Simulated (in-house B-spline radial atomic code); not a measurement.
Orbital energies and mean radii along the 65-electron series, configuration [Kr] 4d10 4f14 5s2 5p3. The effective charge is n√(-2ε), a non-relativistic measure. Computed with a radial B-spline atomic code at the basis-set limit: Dirac-Hartree-Fock, average of the configuration, finite nuclei.

```csv
ion,Z,energy of 4f5/2 (Eh),mean radius of 4f5/2 (bohr),energy of 4p3/2 (Eh),mean radius of 4p3/2 (bohr),energy of 5s1/2 (Eh),mean radius of 5s1/2 (bohr),energy of 5p1/2 (Eh),mean radius of 5p1/2 (bohr),effective charge of 4f5/2
Bi18+,83,-20.892,0.42314,-40.206,0.40926,-19.479,0.77871,-17.647,0.80776,25.856
Po19+,84,-22.775,0.41183,-42.621,0.40188,-20.999,0.75842,-19.093,0.78518,26.996
At20+,85,-24.724,0.40118,-45.107,0.39474,-22.572,0.73912,-20.591,0.76381,28.128
Rn21+,86,-26.74,0.39114,-47.664,0.38781,-24.198,0.72075,-22.142,0.74354,29.252
Fr22+,87,-28.821,0.38165,-50.292,0.3811,-25.878,0.70321,-23.746,0.72429,30.369
Ra23+,88,-30.969,0.37267,-52.991,0.37459,-27.611,0.68645,-25.403,0.70597,31.48
Ac24+,89,-33.182,0.36414,-55.76,0.36828,-29.4,0.67042,-27.114,0.6885,32.586
Th25+,90,-35.461,0.35603,-58.599,0.36216,-31.243,0.65507,-28.879,0.67182,33.686
Pa26+,91,-37.804,0.3483,-61.508,0.35621,-33.143,0.64034,-30.699,0.65588,34.781
```

(1) How does the screening of 4f5/2 change?

Answers

(1) Z less the effective charge goes from 57.14 at Z = 83 to 56.22 at Z = 91; as the effective charge is taken from the energy by the non-relativistic formula, relativistic binding enters this too.

Run times: 9 timed runs behind this took 0.77 to 1.6 s of wall time each (median 1.2 s), on one thread (processor not recorded).
